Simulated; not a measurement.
Species: the americium ion Am41+. Configuration: [Kr] 4d10 4f8 (the NIST ground configuration).

Method: Dirac Kohn-Sham, LB94 model potential, spin-unpolarised, spherical densities, finite nucleus; open shells fill j = l - 1/2 first; Fermi nuclear charge, rms radius 5.9048 fm; computed with a radial shooting solver on a logarithmic mesh with Libxc functionals.

Energy parts (eV):
part                   energy
kinetic            1007578.97
electron-nucleus  -2003857.63
Hartree             204840.86
(The LB94 potential has no energy functional, so no total or exchange-correlation energy is given.)

Orbitals (lengths in bohr, moments of r in powers of bohr):
orbital  occ.  eigenvalue (eV)      <r>  <1/r>
1s1/2       2        -127100.2  0.01300  129.9
2s1/2       2        -25373.78  0.05369  33.12
2p1/2       2        -24601.36  0.04321  33.18
2p3/2       4        -20071.63  0.05386  23.70
3s1/2       2        -7665.960   0.1396  12.05
3p1/2       2        -7305.262   0.1307  11.98
3p3/2       4        -6245.638   0.1494  9.479
3d3/2       4        -5667.313   0.1286  9.378
3d5/2       6        -5455.481   0.1341  8.890
4s1/2       2        -3068.176   0.2952  5.336
4p1/2       2        -2903.041   0.2914  5.253
4p3/2       4        -2599.392   0.3244  4.390
4d3/2       4        -2335.105   0.3151  4.253
4d5/2       6        -2277.035   0.3242  4.083
4f5/2       6        -1941.624   0.2991  3.894
4f7/2       2        -1924.561   0.3032  3.831

The highest occupied level is 4f7/2 at -1924.6 eV. The electron density at the nucleus is 7.875e+06 e/bohr^3. For comparison, the ionisation energy in NIST's Atomic Spectra Database is 1900 eV (theoretical). In exact Kohn-Sham theory the highest level is minus the ionisation energy; the functional's error, spin-orbit coupling or QED terms that a run lacks, the filling of open shells and the uncertainty of a tabulated value can all part the two.

Beside tabulated values, note that spin-unpolarised runs miss the spin-polarisation part of the exchange energy of open shells.

Run time: the run behind this took 0.08 s of wall time on one thread (processor not recorded).
